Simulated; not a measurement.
**Which is lower?**

The two ends of one reaction step of CH₅ClFGa, closed shell (PBE0-D4/def2-TZVP).

A:

```json
{"atom": "Ga1", "x (Å)": "-0.6678", "y (Å)": "0.5121", "z (Å)": "0.2322"}
{"atom": "F2", "x (Å)": "-0.1591", "y (Å)": "2.1451", "z (Å)": "0.6212"}
{"atom": "C3", "x (Å)": "0.3308", "y (Å)": "-1.0414", "z (Å)": "0.8254"}
{"atom": "Cl4", "x (Å)": "-2.5410", "y (Å)": "0.4731", "z (Å)": "-0.7935"}
{"atom": "H5", "x (Å)": "0.8373", "y (Å)": "1.2877", "z (Å)": "-1.6893"}
{"atom": "H6", "x (Å)": "0.6561", "y (Å)": "0.6427", "z (Å)": "-2.0282"}
{"atom": "H7", "x (Å)": "1.3660", "y (Å)": "-0.7661", "z (Å)": "1.0254"}
{"atom": "H8", "x (Å)": "-0.1159", "y (Å)": "-1.4317", "z (Å)": "1.7417"}
{"atom": "H9", "x (Å)": "0.2935", "y (Å)": "-1.8215", "z (Å)": "0.0649"}
```

B:

Ga1  (-0.070, -0.044, -0.808)
F2  (0.464, 2.039, -0.070)
C3  (0.357, -1.130, 0.753)
Cl4  (-2.079, 0.934, -0.670)
H5  (-0.474, 2.191, -0.120)
H6  (0.505, 0.048, -2.250)
H7  (1.433, -1.285, 0.842)
H8  (-0.014, -0.647, 1.658)
H9  (-0.123, -2.107, 0.665)
(Å)

Basis: def2-TZVPP; cores frozen in the correlated methods. Filled d shells of the heavier atoms are correlated. The def2 sets are not built for correlating such inner shells, so the correlated values are less sure here. B3LYP uses VWN-RPA correlation.

Q: Which structure is lower at CCSD(T), and by how much? (To be estimated.)

A: The calculation gives: A, by 0.410 eV (electronic energy, against the other). By their contacts, A is a complex of CH₃ClFGa ([CH3][Ga]([F])[Cl]) + H₂ and B is a complex of CH₄ClGa ([CH3][GaH][Cl]) + HF.

All methods give the same order:

```
      method  E(B) − E(A) (eV)
       SPW92             0.098
      PBE-D4             0.344
     BLYP-D4             0.460
   r2SCAN-D4             0.409
      B97M-V             0.358
     PBE0-D4             0.328
    B3LYP-D4             0.429
  r2SCAN0-D4             0.379
    BHLYP-D4             0.426
CAM-B3LYP-D4             0.396
     wB97X-V             0.417
     wB97M-V             0.361
      B2PLYP             0.456
    PBE-QIDH             0.373
  RPA on PBE             0.414
          HF             0.560
         MP2             0.442
        CCSD             0.416
     CCSD(T)             0.410
```

T1 diagnostic: at most 0.012.

Labels in which every atom is bracketed show which atoms are joined, not bond orders.

For scale, one of the runs: CCSD(T)/def2-TZVPP, 222 basis functions, launched by `dft run in.yaml --threads 4 --pin off --events-out ev --progress --plain --max-ram 9574MiB`. Time: 95 s of wall clock on 4 CPU threads of an Arm Neoverse V2; the host was shared. Peak host memory: 3.5 GiB.
